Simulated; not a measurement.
All-electron atom: Sg7+ in [Rn] 5f13. Calculated with a radial shooting solver on a logarithmic mesh with Libxc functionals: scalar-relativistic Kohn-Sham, PBE, spin-unpolarised, spherical densities, point nucleus.

Unscreened Slater integrals over Kohn-Sham orbitals (cm^-1).

integral    value
F0(5f,5f)  238210
F2(5f,5f)  121060
F4(5f,5f)   80331
F6(5f,5f)   59513
F0(5f,6p)  177270
F2(5f,6p)   74605
G2(5f,6p)   39532
G4(5f,6p)   30987
F0(5f,6s)  204800
G3(5f,6s)   57529
F0(5f,5d)  263390
F2(5f,5d)  131980
F4(5f,5d)   87527
G1(5f,5d)  162390
G3(5f,5d)  101650
G5(5f,5d)   73092
F0(6p,6p)  153390
F2(6p,6p)   84844
F0(6p,6s)  166810
G1(6p,6s)  101010
F0(6p,5d)  185390
F2(6p,5d)   63803
G1(6p,5d)   17741
G3(6p,5d)   17416
F0(6s,6s)  187010
F0(6s,5d)  218140
G2(6s,5d)   39312
F0(5d,5d)  298920
F2(5d,5d)  157900
F4(5d,5d)  108090

Derived for the open shells (J is the average intra-shell exchange parameter used in DFT+U). 5f: F4/F2 = 0.664, F6/F2 = 0.492, J = (286 F2 + 195 F4 + 250 F6)/6435 = 10130 cm^-1.

The calculation behind this took 0.19 s on one thread (processor not recorded).
